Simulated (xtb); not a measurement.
I3Zr, doublet, geometry from GFN2-xTB (such geometries of metal compounds can be far from the true shape) (the multiplicity is a formal guess).

Input for xtb:
```
$ xtb mol.xyz --gfn 2 --uhf 1 --vomega --json

# file mol.xyz
4

Zr    -0.36838690     0.35251267     0.73412604
I     -1.91094093    -1.65624311    -0.43739609
I      0.06579663     2.21046464    -1.30217845
I      2.12317215    -0.82026883     1.18551715
```

### Question
What vertical electron affinity (with the method's empirical shift) does GFN2-xTB run with xtb give?

### Answer
1.80 eV

### Question
Predict the vertical ionisation energy (with the method's empirical shift) from GFN2-xTB.

### Answer
7.30 eV
